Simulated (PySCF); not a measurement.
AlFH4S, neutral, multiplicity 1. Atoms are numbered in the order given.

```xyz
7

Al     0.6132    -0.9487     0.0000
H      1.3602    -0.9880     1.3906
H      1.3602    -0.9880    -1.3906
F     -0.9712    -1.4956     0.0000
S     -0.0062     1.5555     0.0000
H     -0.9261     1.4406     0.9746
H     -0.9261     1.4406    -0.9746
```
Charge 0, spin multiplicity 1.

Geometry optimised at B3LYP-D3(BJ)/def2-TZVP.

Method: PySCF with HF/def2-TZVPD.

ESP charges are fitted to the potential on shells at 1.4 to 2.0 van der Waals radii. Atomic charges (e):

| atom | IAO | ESP fit |
|---|---|---|
| Al1 | 0.98 | 1.02 |
| H2 | -0.29 | -0.34 |
| H3 | -0.29 | -0.34 |
| F4 | -0.66 | -0.54 |
| S5 | 0.04 | -0.20 |
| H6 | 0.10 | 0.20 |
| H7 | 0.10 | 0.20 |
